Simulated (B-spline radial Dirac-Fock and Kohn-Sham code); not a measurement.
Compton profile of Cf⁶²⁺

System: the Cf⁶²⁺ ion, configuration [Ar] 3d10 4s2 4p6.

The run's input, task.json:

```json
{"items": [{
  "Z": 98,
  "q": 62,
  "cfg": [[1, 0, 2], [2, 0, 2], [2, 1, 6], [3, 0, 2], [3, 1, 6], [3, 2, 10], [4, 0, 2], [4, 1, 6]],
  "A": 251,
  "rrms": 5.8435,
  "do": ["scatter"],
  "s": [0.0, 0.05, 0.1, 0.15, 0.2, 0.25, 0.3, 0.35, 0.4, 0.45, 0.5, 0.6, 0.7, 0.8, 0.9, 1.0, 1.1, 1.2, 1.4, 1.6, 1.8, 2.0, 2.5, 3.0, 3.5, 4.0, 5.0, 6.0],
  "pz": [0, 0.1, 0.14, 0.21, 0.29, 0.42, 0.61, 0.87, 1.2, 1.8, 2.6, 3.7, 5.3, 7.6, 11.0, 16.0, 22.0, 32.0, 46.0, 66.0, 94.0],
  "hv_scatter": [1000, 5000, 8047.8, 10000, 50000, 100000, 200000, 1000000]
}]}
```

Launch: `python xray_run.py task.json out`

Model: the impulse approximation on configuration-average Dirac-Fock orbitals. Program: a radial finite-basis atomic code. pz is in atomic units of momentum; subshell profiles are per electron, for a selection of subshells; open shells are spread over both j values by their weights.

| pz | J total | J 3d3/2 | J 3d5/2 | J 4p1/2 | J 4p3/2 |
| --- | --- | --- | --- | --- | --- |
| 3.7 | 1.062 | 0.0218 | 0.0226 | 0.0521 | 0.0548 |
| 5.3 | 0.9331 | 0.0218 | 0.0226 | 0.0433 | 0.0430 |
| 7.6 | 0.7439 | 0.0216 | 0.0224 | 0.0257 | 0.0224 |
| 11 | 0.5589 | 0.0205 | 0.0211 | 0.00840 | 0.00752 |
| 16 | 0.3940 | 0.0165 | 0.0166 | 0.00537 | 0.00611 |
| 22 | 0.2364 | 0.0101 | 0.00974 | 0.00322 | 0.00237 |
| 32 | 0.1085 | 0.00328 | 0.00291 | 0.000489 | 0.000499 |
| 46 | 0.04571 | 0.000591 | 0.000471 | 0.000320 | 0.000392 |
| 66 | 0.01753 | 6.50e-05 | 4.46e-05 | 0.000171 | 0.000123 |
| 94 | 0.006692 | 5.49e-06 | 3.06e-06 | 4.89e-05 | 2.15e-05 |

Question: What is the peak value J(0), and which subshell contributes most to it?

Answer: J(0) = 1.196. The 4p3/2 subshell gives the largest part, 20 %.

Mean momentum ⟨p⟩ by subshell (a.u.): 1s1/2 127, 2s1/2 44.9, 2p1/2 57.9, 2p3/2 44.6, 3s1/2 22.5, 3p1/2 26.6, 3p3/2 22.8, 3d3/2 27.1, 3d5/2 26.0, 4s1/2 13.7, 4p1/2 15.4, 4p3/2 13.9.

Values without a named source are computed, but for edge energies of neutral atoms, which are taken from tables.
